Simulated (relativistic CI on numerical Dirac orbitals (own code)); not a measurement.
Es LXXIX: sensitivity of the levels to the model

Base calculation: Dirac-Coulomb-Breit CI, orbitals from a KLI potential per configuration, model QED, unscaled Slater integrals.

Configurations in the expansion (outside the closed core [Ne]): 3s2 3p6 3d3, 3s2 3p5 3d4, 3s 3p6 3d4, 3s2 3p6 3d2 4s, 3s2 3p6 3d2 4p, 3s2 3p6 3d2 4d, 3s2 3p5 3d3 4s, 3s2 3p6 3d2 4f, 3s2 3p5 3d3 4p, 3s2 3p6 3d 4s 4p, 3s 3p6 3d3 4s, 3p6 3d5, 3p5 3d6, 3p5 3d5 4s, 3s2 3p6 3d 4s2, 3s2 3p6 4s2 4p, 3s2 3p6 4s2 4d, 3s2 3p6 3d 4s 4d, 3s2 3p6 4s 4p 4d, 3s2 3p6 4s 4d2, 3s2 3p5 3d 4s2 4d. Double excitations out of closed p, d and f shells are left out; levels of such configurations are missing from the list, as are those of other unlisted configurations, and high levels can miss mixing partners. These lack a partner that the ground configuration has and come out too high: 3s2 3p5 3d3 4p.

Variants: (1) Breit term removed. Shifts of the energy above 3s2 3p6 3d3 2D_3/2, in eV, for the lowest level and the first level of each name with at least 55 % of one term (blank where a level changes its place among those of its configuration and J or its character, or is not in the variant):

```
               Level     Base    Δ(1)
  3s2 3p6 3d3 2D_3/2     0.00    0.00
  3s2 3p6 3d3 4F_5/2   275.76   +5.79
  3s2 3p6 3d3 4F_7/2   563.40  +12.05
 3s2 3p6 3d3 2H_11/2   582.13  +16.81
  3s2 3p6 3d3 2F_7/2   597.46  +13.35
3s2 3p5 3d4 2K°_15/2   989.12  +24.07
3s2 3p5 3d4 2I°_13/2  1004.49  +21.82
```

At this charge energies of transitions that change n are usually good to better than 1 %, and those within a shell (Δn = 0) to a few per cent.

Ionisation energy from the two ground configurations alone: base 10594.4 eV; Breit term removed 10609.1 eV. The NIST ASD value (theoretical) is 10590 eV.

LS names give the leading component of a level, which can be under half, so a name can repeat, a term be missing and a line seem to break the LS rules.

Of two timed runs behind this, the shorter needed 0.9 s of wall time and the longer 1.1 s, on one thread of Intel Xeon 6975P-C (Granite Rapids). The hosts were shared with other jobs.
